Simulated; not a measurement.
`CN([SiH2]F)[SiH2]F` + `CN[SiH](O)O` → `CN([SiH2]F)[SiH](O)O` + `CN[SiH2]F`  (ligand exchange at the Si–N bond)

Calculated with an electronic-structure code (gas phase, PBE0-D4/def2-TZVP geometries, no zero-point term in ΔE). CCSD(T)/CBS is the MP2 limit (def2-TZVPP, def2-QZVPP) plus CCSD(T) − MP2 in def2-TZVPP, frozen cores. Functionals use def2-TZVPP. One conformer a species, not always the lowest.

`CN([SiH2]F)[SiH2]F`:

Cartesian coordinates in Å:
```
C -0.820 -1.103 -0.634
N -0.006 -0.082 0.038
Si 1.631 0.068 -0.444
F 1.764 0.679 -1.917
Si -0.798 0.966 1.137
F -1.774 1.989 0.387
H -1.621 -1.449 0.025
H -0.209 -1.972 -0.893
H -1.275 -0.721 -1.551
H 2.322 0.982 0.489
H 2.239 -1.280 -0.520
H -1.672 0.165 2.025
H 0.219 1.758 1.859
```

`CN[SiH](O)O`:

Cartesian coordinates in Å:
```
C -0.308 1.453 0.851
N 0.459 0.226 0.801
Si 0.410 -0.913 -0.455
O -1.082 -1.586 -0.648
O 0.705 -0.237 -1.918
H 0.264 2.325 0.514
H -1.180 1.365 0.200
H -0.677 1.653 1.862
H 1.256 0.208 1.417
H 1.432 -1.929 -0.102
H -1.480 -1.975 0.132
H 0.200 -0.588 -2.654
```

`CN([SiH2]F)[SiH](O)O`:

Z-matrix (Å, degrees):
```
C
N 1 1.463
H 1 1.094 2 111.7
H 1 1.094 2 110.9 3 120.3
H 1 1.092 2 110.8 3 -120.3
Si 2 1.707 1 121.3 3 105.8
Si 2 1.728 1 117.7 3 -77.3
F 6 1.611 2 110.4 1 116.8
H 6 1.479 2 113.5 1 -126.3
H 6 1.482 2 108.2 1 -0.9
O 7 1.639 2 106.6 1 -168.9
O 7 1.631 2 114.6 1 71.9
H 7 1.478 2 108.7 1 -44.5
H 11 0.960 7 118.4 2 53.5
H 12 0.959 7 117.9 2 70.1
```

`CN[SiH2]F`:

```xyz
10

C     1.338   -0.439    0.025
N     0.208    0.293   -0.511
Si   -1.327    0.386    0.196
F    -2.231   -0.929    0.018
H     1.468   -1.423   -0.439
H     2.267    0.124   -0.098
H     1.194   -0.597    1.096
H     0.312    0.552   -1.479
H    -2.067    1.486   -0.464
H    -1.162    0.547    1.658
```

(1) Is it downhill or uphill in electronic energy at CCSD(T)/CBS, and by how much? (Estimate.)

(2) What do these levels give: PBE-D4, r2SCAN-D4, PBE0-D4, ωB97X-V, ωB97M-V, B2PLYP, r2SCAN, HF/def2-TZVPP, MP2/def2-TZVPP, SCS-MP2/def2-TZVPP, HF/def2-QZVPP, HF/CBS(def2)? (Best estimate.)

Largest T1 diagnostic among the species: 0.012.

Results:

(1) The program gave: Nearly level: ΔE = -0.01 eV.

(2) Computed: PBE-D4 -0.04, r2SCAN-D4 -0.04, PBE0-D4 -0.03, ωB97X-V -0.03, ωB97M-V -0.04, B2PLYP -0.01, r2SCAN -0.03, HF/def2-TZVPP 0.01, MP2/def2-TZVPP -0.02, SCS-MP2/def2-TZVPP -0.01, HF/def2-QZVPP 0.02, HF/CBS(def2) 0.02 eV.

Wall-clock times of runs on species here (10 to 15 atoms): PBE-D4/def2-TZVPP single point (4 runs), 2.6 to 13 s each on 2 to 4 threads, plus one NVIDIA H100 GPU for 2 of the runs; B97M-V/def2-TZVPP single point, 9 s on 2 threads; wB97M-V/def2-TZVPP single point (4 runs), 12 to 16 s each on 2 to 4 threads, plus one NVIDIA H100 GPU for 2 of the runs; wB97X-V/def2-TZVPP single point (4 runs), 8 to 14 s each on 2 to 4 threads, plus one NVIDIA H100 GPU for 2 of the runs; MP2/def2-QZVPP single point (4 runs), 16 to 25 s each on 2 to 4 threads, plus one NVIDIA H100 GPU for 2 of the runs; PBE0-D4/def2-TZVP vibrational analysis, 3.2 min on 2 threads. They ran on AMD EPYC 7R13 or Arm Neoverse V1 (where recorded). Some hosts and some GPUs were shared, and the program was a development build.
